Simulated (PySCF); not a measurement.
Atomic charges against the basis set

Compound: C2H6O2Si.
SMILES with atom numbers: `[CH3:1][SiH2:2][O:3][CH:4]=[O:5]` (hydrogens: H6, H7, H8 on C1; H9, H10 on Si2; H11 on C4)

PBE0 throughout (PySCF), one geometry, spherical d and f functions. One conformer (not necessarily the lowest) at the PBE0-D3(BJ)/def2-SVP geometry, without solvent, vibrations or thermal averaging. Atoms taken as equivalent share a column and are averaged. The first 7 of 8 kinds of atom are listed.

Mulliken charges (e):

```csv
basis,functions,C1,Si2,O3,C4,O5,H6/H7/H8,H9/H10
STO-3G,35,-0.407,+0.730,-0.323,+0.152,-0.247,+0.082,-0.110
6-31G,61,-0.834,+0.903,-0.653,+0.376,-0.389,+0.209,-0.107
pcSseg-0,61,-1.204,+1.028,-0.776,+0.502,-0.482,+0.272,-0.057
6-31G*,86,-0.781,+0.682,-0.542,+0.389,-0.400,+0.209,-0.070
def2-SVP,104,-0.369,+0.600,-0.433,+0.303,-0.263,+0.087,-0.070
cc-pVDZ,104,-0.269,+0.455,-0.377,+0.276,-0.247,+0.075,-0.051
pcSseg-1,122,-0.644,+0.781,-0.580,+0.442,-0.403,+0.152,-0.083
aug-cc-pVDZ,173,+0.377,+0.287,-0.629,+0.771,-0.406,-0.221,+0.266
"6-311+G(2d,p)",179,-0.806,+0.847,-0.549,+0.353,-0.401,+0.176,-0.050
def2-TZVP,197,-0.494,+0.378,-0.316,+0.230,-0.308,+0.146,-0.017
cc-pVTZ,238,-0.374,+0.369,-0.281,+0.238,-0.299,+0.110,-0.028
IGLO-III,244,-0.620,+0.978,-0.508,+0.374,-0.446,+0.151,-0.161
```

IAO charges (e):

```tsv
basis	functions	C1	Si2	O3	C4	O5	H6/H7/H8	H9/H10
STO-3G	35	-0.658	+0.883	-0.399	+0.148	-0.265	+0.139	-0.114
6-31G	61	-0.719	+0.830	-0.532	+0.346	-0.414	+0.172	-0.087
pcSseg-0	61	-0.725	+0.844	-0.531	+0.357	-0.412	+0.169	-0.088
6-31G*	86	-0.727	+0.960	-0.573	+0.410	-0.434	+0.163	-0.125
def2-SVP	104	-0.718	+0.969	-0.566	+0.404	-0.428	+0.159	-0.130
cc-pVDZ	104	-0.724	+0.952	-0.566	+0.403	-0.427	+0.162	-0.124
pcSseg-1	122	-0.730	+0.975	-0.575	+0.409	-0.440	+0.162	-0.128
aug-cc-pVDZ	173	-0.736	+0.957	-0.574	+0.413	-0.447	+0.166	-0.121
6-311+G(2d,p)	179	-0.748	+0.989	-0.582	+0.414	-0.448	+0.167	-0.130
def2-TZVP	197	-0.752	+1.001	-0.585	+0.418	-0.447	+0.167	-0.134
cc-pVTZ	238	-0.749	+0.987	-0.581	+0.416	-0.444	+0.167	-0.130
IGLO-III	244	-0.752	+0.999	-0.584	+0.415	-0.448	+0.167	-0.132
```

Hirshfeld charges (e):

```
        basis  functions      C1     Si2      O3      C4      O5  H6/H7/H8  H9/H10
       STO-3G         35  -0.121  +0.471  -0.190  +0.132  -0.209    +0.018  -0.076
        6-31G         61  -0.189  +0.394  -0.222  +0.178  -0.250    +0.052  -0.066
     pcSseg-0         61  -0.193  +0.421  -0.204  +0.171  -0.246    +0.045  -0.071
       6-31G*         86  -0.191  +0.379  -0.199  +0.181  -0.247    +0.052  -0.071
     def2-SVP        104  -0.205  +0.404  -0.187  +0.178  -0.244    +0.051  -0.077
      cc-pVDZ        104  -0.202  +0.396  -0.186  +0.171  -0.236    +0.051  -0.076
     pcSseg-1        122  -0.210  +0.410  -0.197  +0.179  -0.249    +0.050  -0.074
  aug-cc-pVDZ        173  -0.218  +0.415  -0.203  +0.174  -0.248    +0.053  -0.071
6-311+G(2d,p)        179  -0.209  +0.416  -0.205  +0.174  -0.251    +0.051  -0.071
    def2-TZVP        197  -0.212  +0.407  -0.198  +0.176  -0.248    +0.052  -0.072
      cc-pVTZ        238  -0.212  +0.404  -0.194  +0.175  -0.245    +0.053  -0.073
     IGLO-III        244  -0.214  +0.407  -0.197  +0.173  -0.250    +0.052  -0.069
```

ESP-fitted charges (e):

```json
{"basis": "STO-3G", "functions": "35", "C1": "-0.666", "Si2": "+0.755", "O3": "-0.399", "C4": "+0.492", "O5": "-0.393", "H6/H7/H8": "+0.160", "H9/H10": "-0.114"}
{"basis": "6-31G", "functions": "61", "C1": "-0.842", "Si2": "+0.906", "O3": "-0.647", "C4": "+0.780", "O5": "-0.574", "H6/H7/H8": "+0.218", "H9/H10": "-0.134"}
{"basis": "pcSseg-0", "functions": "61", "C1": "-0.991", "Si2": "+1.054", "O3": "-0.643", "C4": "+0.757", "O5": "-0.575", "H6/H7/H8": "+0.244", "H9/H10": "-0.170"}
{"basis": "6-31G*", "functions": "86", "C1": "-0.764", "Si2": "+0.770", "O3": "-0.463", "C4": "+0.562", "O5": "-0.484", "H6/H7/H8": "+0.201", "H9/H10": "-0.127"}
{"basis": "def2-SVP", "functions": "104", "C1": "-0.743", "Si2": "+0.779", "O3": "-0.477", "C4": "+0.609", "O5": "-0.499", "H6/H7/H8": "+0.193", "H9/H10": "-0.130"}
{"basis": "cc-pVDZ", "functions": "104", "C1": "-0.710", "Si2": "+0.712", "O3": "-0.436", "C4": "+0.542", "O5": "-0.469", "H6/H7/H8": "+0.188", "H9/H10": "-0.116"}
{"basis": "pcSseg-1", "functions": "122", "C1": "-0.820", "Si2": "+0.881", "O3": "-0.517", "C4": "+0.629", "O5": "-0.528", "H6/H7/H8": "+0.207", "H9/H10": "-0.147"}
{"basis": "aug-cc-pVDZ", "functions": "173", "C1": "-0.829", "Si2": "+0.783", "O3": "-0.458", "C4": "+0.588", "O5": "-0.512", "H6/H7/H8": "+0.217", "H9/H10": "-0.124"}
{"basis": "6-311+G(2d,p)", "functions": "179", "C1": "-0.840", "Si2": "+0.785", "O3": "-0.457", "C4": "+0.566", "O5": "-0.505", "H6/H7/H8": "+0.220", "H9/H10": "-0.123"}
{"basis": "def2-TZVP", "functions": "197", "C1": "-0.819", "Si2": "+0.786", "O3": "-0.448", "C4": "+0.572", "O5": "-0.504", "H6/H7/H8": "+0.213", "H9/H10": "-0.128"}
{"basis": "cc-pVTZ", "functions": "238", "C1": "-0.803", "Si2": "+0.771", "O3": "-0.439", "C4": "+0.551", "O5": "-0.491", "H6/H7/H8": "+0.210", "H9/H10": "-0.127"}
{"basis": "IGLO-III", "functions": "244", "C1": "-0.819", "Si2": "+0.772", "O3": "-0.442", "C4": "+0.561", "O5": "-0.502", "H6/H7/H8": "+0.214", "H9/H10": "-0.124"}
```

Some averages cover members that differ in this geometry, most widely: H6/H7/H8, Mulliken in aug-cc-pVDZ -0.272 to -0.194; H6/H7/H8, ESP-fitted in 6-31G +0.197 to +0.229; H6/H7/H8, ESP-fitted in pcSseg-0 +0.227 to +0.253 e.

Question: Which scheme is steadiest as the basis changes?

Answer: Largest range over the bases for any column: Hirshfeld 0.10 e, IAO 0.27 e, ESP-fitted 0.34 e, Mulliken 1.58 e. Hirshfeld charges move least and Mulliken charges most, counted in e. Without the minimal STO-3G basis the ranges are Hirshfeld 0.04, IAO 0.17, ESP-fitted 0.34, Mulliken 1.58 e.

Question: How much do the charges still move between the two largest bases, cc-pVTZ and IGLO-III?

Answer: At most, over all atoms: Mulliken 0.609 e, IAO 0.011 e, Hirshfeld 0.005 e, ESP-fitted 0.016 e.

Question: What do the same runs give for the total energy, the frontier levels and the dipole moment?

Answer: 
```tsv
basis	energy (Eh)	HOMO (eV)	LUMO (eV)	μ (D)
STO-3G	-513.0539	-4.30	3.96	2.01
6-31G	-519.2907	-8.22	0.05	2.53
pcSseg-0	-518.5396	-8.43	-0.03	2.25
6-31G*	-519.4099	-8.07	0.33	2.51
def2-SVP	-519.1722	-8.22	0.12	2.45
cc-pVDZ	-519.4417	-8.04	0.27	2.46
pcSseg-1	-519.4040	-8.35	-0.03	2.49
aug-cc-pVDZ	-519.4615	-8.35	-0.21	2.60
6-311+G(2d,p)	-519.5184	-8.39	-0.22	2.61
def2-TZVP	-519.5427	-8.35	-0.10	2.59
cc-pVTZ	-519.5343	-8.29	-0.02	2.55
IGLO-III	-519.5466	-8.38	-0.18	2.60
```

The dipole is fixed by the density alone, so its range of 0.60 D shows that the density itself changes with the basis, not only its division among atoms.

Cost: 12 timed runs behind this (inputs of 11 atoms) needed 1.9 to 21 s of wall time each (median 9.8 s), on one thread (processor not recorded). For example: PBE0/STO-3G NMR shielding, 1.9 s; PBE0/6-31G NMR shielding, 3.5 s; PBE0/cc-pVDZ NMR shielding, 6.4 s; PBE0/aug-cc-pVDZ NMR shielding, 13 s; PBE0/def2-TZVP NMR shielding, 17 s; PBE0/cc-pVTZ NMR shielding, 21 s. Each time covers all that its run computed.
